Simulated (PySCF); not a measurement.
**Correlation energy of U⁸¹⁺ (uranium, charge +81)**

[Ne] 3s1, 2S determinant. Computed with PySCF 2.14 in an uncontracted even-tempered set (16 s from 30 bohr⁻², ratio 2.5; 12 p from 38 bohr⁻², ratio 2.5; 4 d from 140 bohr⁻², ratio 2.7; 4 f from 210 bohr⁻², ratio 2.7), with the spin-free X2C one-electron Hamiltonian (Gaussian nucleus). Frozen: 1s2; 9 electrons correlated; the 16 highest virtual orbitals of each spin left out.

```csv
level,correlation energy (mhartree)
CCSD,-385.50
(T),-0.04
CCSD(T),-385.54
```

Diagnostics: T1 = 2.4e-05, D1 = 0.0001, largest double amplitude 0.001.

Task: Is a single reference adequate?

Result: Yes, within this model without spin-orbit coupling: T1 lies below 0.03 and no double amplitude reaches 0.07.

At this charge the one-electron X2C treatment keeps the bare 1/r₁₂, with no two-electron picture change or Breit term. The effect here is smaller than on the frozen 1s shell; and a scalar Hamiltonian misses the large spin-orbit splitting of the p shells.
